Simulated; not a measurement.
Reactions of C₃H₉FSi, SMILES `C[Si](C)(C)F`.

Program: an electronic-structure code. Geometries: PBE0-D4/def2-TZVP. ΔE: electronic, gas phase. CCSD(T)/CBS adds triple-zeta CCSD(T) − MP2 to the extrapolated MP2 energy (def2 sets, frozen cores). This one scheme is used for every species. DFT in def2-TZVPP. Elements past krypton have def2 core potentials. For I, Li outer-core shells are correlated without core-valence functions, which leaves a few kJ/mol of doubt a bond. One conformer a species, not always the lowest.

| reaction | B2PLYP (kcal/mol) | PBE-D4 (kcal/mol) | PBE0-D4 (kcal/mol) | ωB97M-V (kcal/mol) |
| --- | --- | --- | --- | --- |
| `C[Si](C)(C)F` + NH₃ → `C[Si](C)(N)F` + CH₄ | -17.5 | -15.5 | -16.0 | -16.9 |
| `C[Si](C)(C)F` + `NN` → `C[Si](C)(C)NN` + H–F | 26.4 | 23.1 | 23.4 | 24.9 |
| `C[Si](C)(C)F` + HI → `C[Si](C)(F)I` + CH₄ | -22.8 | -23.3 | -23.5 | -22.5 |
| `C[Si](C)(C)F` + `[Li][OH]` → `[Li][O][Si](C)(C)C` + H–F | 5.0 | 4.7 | 3.9 | 4.9 |
| `C[Si](C)(C)F` → fluoromethane + `C[Si]C` | 113.0 | 111.0 | 115.1 | 114.1 |

Give the CCSD(T)/CBS values in the same order. (Estimate.)

The program gave: -16.6, 23.8, -23.7, 2.9, 115.4 kcal/mol.

Largest T1 diagnostic: 0.013, for `[Li][OH]`.

Wall-clock times of runs on species here: PBE0-D4/def2-TZVP vibrational analysis (11 runs), 1.2 s to 3.7 min each. They ran on 2 to 4 threads of various AMD EPYC and Intel Xeon processors (where recorded), plus one NVIDIA H100 GPU for one of the runs. Some shared hosts and GPUs; development build.
